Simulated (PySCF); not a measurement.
Isomers of C8H11ClO, mass 158.050 u with the commonest isotopes. The calculation used PBE0/pcSseg-1 in PySCF (dipole) on a GFN2-xTB geometry, gas phase. One conformer each, none proved a minimum here; rigid rotors.

Question: Order these by rotational constant A, smallest first.
A. `[CH2:1]=[CH:2][C@@:3]1([CH3:4])[CH2:5][C@@:6]1([CH3:7])[C:8](=[O:9])[Cl:10]` with C1–C2–C3–C4 16°, C5–C6–C8–O9 8°
B. `[CH2:1]=[C:2]([Cl:3])[CH2:4][C@@:5]12[CH2:6][CH2:7][CH2:8][C@@H:9]1[O:10]2` with C1–C2–C4–C5 117°, C2–C4–C5–C6 -59°, C4–C5–C6–C7 169°, C5–C6–C7–C8 -30°, C6–C7–C8–C9 31°, C7–C8–C9–O10 44°
C. `[CH2:1]=[CH:2][C@@H:3]1[CH2:4][C@H:5]([C:6](=[O:7])[Cl:8])[C@H:9]1[CH3:10]` with C1–C2–C3–C4 -133°, C4–C5–C6–O7 -5°, C2–C3–C4–C5 -128°, C3–C4–C5–C6 125°, C4–C5–C9–C10 -129°, C2–C3–C9–C5 128°

Answer: A (1602 MHz), B (1968 MHz), C (2141 MHz).

Question: Order these by out-of-plane moment Σ m c² = (Ia + Ib − Ic)/2, smallest first.
A. `[CH2:1]=[C:2]([Cl:3])[CH2:4][C@@:5]12[CH2:6][CH2:7][CH2:8][C@@H:9]1[O:10]2` with C1–C2–C4–C5 117°, C2–C4–C5–C6 -59°, C4–C5–C6–C7 169°, C5–C6–C7–C8 -30°, C6–C7–C8–C9 31°, C7–C8–C9–O10 44°
B. `[CH2:1]=[CH:2][C@@:3]1([CH2:4][CH3:5])[CH2:6][C@H:7]1[C:8](=[O:9])[Cl:10]` with C1–C2–C3–C4 16°, C2–C3–C4–C5 70°, C6–C7–C8–O9 21°
C. `[CH2:1]=[CH:2][C@@H:3]1[CH2:4][C@H:5]([C:6](=[O:7])[Cl:8])[C@H:9]1[CH3:10]` with C1–C2–C3–C4 -133°, C4–C5–C6–O7 -5°, C2–C3–C4–C5 -128°, C3–C4–C5–C6 125°, C4–C5–C9–C10 -129°, C2–C3–C9–C5 128°
D. `[CH2:1]=[CH:2][C@@:3]1([CH3:4])[CH2:5][C@@:6]1([CH3:7])[C:8](=[O:9])[Cl:10]` with C1–C2–C3–C4 16°, C5–C6–C8–O9 8°

Answer: C (55.47 u·Å²), B (95.48 u·Å²), A (104.36 u·Å²), D (113.15 u·Å²).

Question: Order these by radius of gyration √(Σ m r²/M), largest first.
A. `[CH2:1]=[CH:2][C@@:3]1([CH2:4][CH3:5])[CH2:6][C@H:7]1[C:8](=[O:9])[Cl:10]` with C1–C2–C3–C4 16°, C2–C3–C4–C5 70°, C6–C7–C8–O9 21°
B. `[CH2:1]=[CH:2][C@@:3]1([CH3:4])[CH2:5][C@@:6]1([CH3:7])[C:8](=[O:9])[Cl:10]` with C1–C2–C3–C4 16°, C5–C6–C8–O9 8°
C. `[CH2:1]=[CH:2][C@@H:3]1[CH2:4][C@H:5]([C:6](=[O:7])[Cl:8])[C@H:9]1[CH3:10]` with C1–C2–C3–C4 -133°, C4–C5–C6–O7 -5°, C2–C3–C4–C5 -128°, C3–C4–C5–C6 125°, C4–C5–C9–C10 -129°, C2–C3–C9–C5 128°

Answer: C (2.473 Å), A (2.428 Å), B (2.211 Å).

```json
{"SMILES": "C=C[C@@H]1C[C@H](C(=O)Cl)[C@H]1C", "point group": "C1", "Ia (u·Å²)": "236.10", "Ib (u·Å²)": "786.02", "Ic (u·Å²)": "911.18", "κ": "-0.89", "μa (D)": "2.34", "μb (D)": "1.73", "μc (D)": "1.31"}
{"SMILES": "C=C[C@@]1(C)C[C@@]1(C)C(=O)Cl", "point group": "C1", "Ia (u·Å²)": "315.42", "Ib (u·Å²)": "570.63", "Ic (u·Å²)": "659.75", "κ": "-0.71", "μa (D)": "2.43", "μb (D)": "2.61", "μc (D)": "0.52"}
{"SMILES": "C=C(Cl)C[C@@]12CCC[C@@H]1O2", "point group": "C1", "Ia (u·Å²)": "256.86", "Ib (u·Å²)": "621.42", "Ic (u·Å²)": "669.56", "κ": "-0.90", "μa (D)": "0.71", "μb (D)": "0.61", "μc (D)": "1.22"}
{"SMILES": "C=C[C@@]1(CC)C[C@H]1C(=O)Cl", "point group": "C1", "Ia (u·Å²)": "254.40", "Ib (u·Å²)": "772.59", "Ic (u·Å²)": "836.03", "κ": "-0.93", "μa (D)": "3.25", "μb (D)": "1.86", "μc (D)": "0.13"}
```

Run times: 4 timed runs behind this (PBE0/pcSseg-1 NMR shielding; inputs of 21 atoms) took 46 s to 2.8 min of wall time each, on one thread of Arm Neoverse V1 or Arm Neoverse V2 (where recorded). Some hosts were shared with other jobs.
